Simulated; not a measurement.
Values are calculated unless marked as measured or tabulated.
Tc+, 42 electrons, occupied as [Kr] 4d4.75 5s1 4f0.25 (fractional occupations, a model configuration).

Code: a radial shooting solver on a logarithmic mesh with Libxc functionals. Model: scalar-relativistic Kohn-Sham, LDA (Slater exchange, Perdew-Wang correlation), spin-polarised, spherical densities, finite nucleus; open shells are filled with parallel spins first (spin-orbit coupling, left out, can overturn this in heavy ions); Fermi nuclear charge, rms radius 4.4112 fm.

Energy parts (eV):
total: -116489.863
kinetic: 120247.724
electron-nucleus: -280458.976
Hartree: 47088.179
exchange-correlation: -3366.789

Orbitals (lengths in bohr, moments of r in powers of bohr):
\begin{tabular}{lrrrr}
orbital & occ. & eigenvalue (eV) & <r> & <r^2> \\ \hline
1s up & 1 & -20849.25 & 0.03432 & 0.001590 \\
1s down & 1 & -20849.21 & 0.03432 & 0.001590 \\
2s up & 1 & -2983.832 & 0.1498 & 0.02644 \\
2s down & 1 & -2983.210 & 0.1498 & 0.02643 \\
2p up & 3 & -2673.489 & 0.1304 & 0.02079 \\
2p down & 3 & -2673.000 & 0.1304 & 0.02078 \\
3s up & 1 & -527.2276 & 0.4163 & 0.1985 \\
3s down & 1 & -526.7661 & 0.4161 & 0.1983 \\
3p up & 3 & -425.3885 & 0.4170 & 0.2024 \\
3p down & 3 & -424.8872 & 0.4168 & 0.2021 \\
3d up & 5 & -260.0547 & 0.3994 & 0.1916 \\
3d down & 5 & -259.3928 & 0.3991 & 0.1912 \\
4s up & 1 & -84.3208 & 1.058 & 1.269 \\
4s down & 1 & -81.3139 & 1.053 & 1.257 \\
4p up & 3 & -56.3813 & 1.171 & 1.573 \\
4p down & 3 & -53.1736 & 1.165 & 1.557 \\
4d up & 4.75 & -17.4719 & 1.634 & 3.200 \\
4d down & 0 & -14.0761 & 1.660 & 3.347 \\
4f up & 0.25 & -1.7849 & 11.06 & 136.7 \\
4f down & 0 & -1.6364 & 11.94 & 157.6 \\
5s up & 1 & -13.8238 & 2.881 & 9.355 \\
5s down & 0 & -11.3789 & 3.055 & 10.59 \\
5p up & 0 & -8.6997 & 3.543 & 14.25 \\
5p down & 0 & -6.9412 & 3.924 & 17.62 \\
6s up & 0 & -4.1267 & 7.301 & 59.68 \\
6s down & 0 & -3.7024 & 7.859 & 69.10 \\
\end{tabular}

The highest occupied level is 4f up at -1.785 eV. The configuration is held as typed, so some empty levels lie below it. The density falls to 0.001 e/bohr^3 at r = 4.10 bohr. The electron density at the nucleus is 1.018e+05 e/bohr^3 (large components only).

Run time: the run behind this took 0.28 s on one thread (processor not recorded).
